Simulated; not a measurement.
The numbers below are computed, except where a source is named.
All-electron atom: Bh III in [Rn] 5f13.5 6d4.5 7s1 (fractional occupations, a model configuration). Code: a radial shooting solver on a logarithmic mesh with Libxc functionals. Model: scalar-relativistic Kohn-Sham, PBE, spin-unpolarised, spherical densities, finite nucleus; Fermi nuclear charge, rms radius 5.97 fm (estimated from 0.836 A^(1/3) + 0.57 fm).

Unscreened Slater integrals over Kohn-Sham orbitals (eV).

| integral | value |
|---|---|
| F0(6d,6d) | 12.718 |
| F2(6d,6d) | 6.7636 |
| F4(6d,6d) | 4.5136 |
| F0(6d,7s) | 10.671 |
| G2(6d,7s) | 3.9249 |
| F0(6d,5f) | 15.935 |
| F2(6d,5f) | 4.6971 |
| F4(6d,5f) | 2.3393 |
| G1(6d,5f) | 1.7908 |
| G3(6d,5f) | 1.5333 |
| G5(6d,5f) | 1.2141 |
| F0(6d,6p) | 14.747 |
| F2(6d,6p) | 7.1067 |
| G1(6d,6p) | 7.8508 |
| G3(6d,6p) | 4.9346 |
| F0(7s,7s) | 9.6009 |
| F0(7s,5f) | 12.180 |
| G3(7s,5f) | 0.57929 |
| F0(7s,6p) | 11.586 |
| G1(7s,6p) | 1.3591 |
| F0(5f,5f) | 29.945 |
| F2(5f,5f) | 15.158 |
| F4(5f,5f) | 10.046 |
| F6(5f,5f) | 7.4394 |
| F0(5f,6p) | 21.752 |
| F2(5f,6p) | 8.9486 |
| G2(5f,6p) | 4.7182 |
| G4(5f,6p) | 3.6712 |
| F0(6p,6p) | 18.647 |
| F2(6p,6p) | 10.223 |

Derived for the open shells (J is the average intra-shell exchange parameter used in DFT+U). 5f: F4/F2 = 0.663, F6/F2 = 0.491, J = (286 F2 + 195 F4 + 250 F6)/6435 = 1.267 eV. 6d: Racah B = F2/49 - 5 F4/441 = 0.08686 eV, C = 35 F4/441 = 0.3582 eV, C/B = 4.12, F4/F2 = 0.667, J = (F2 + F4)/14 = 0.8055 eV.

Timing: the run behind this needed 0.15 s on one thread (processor not recorded).
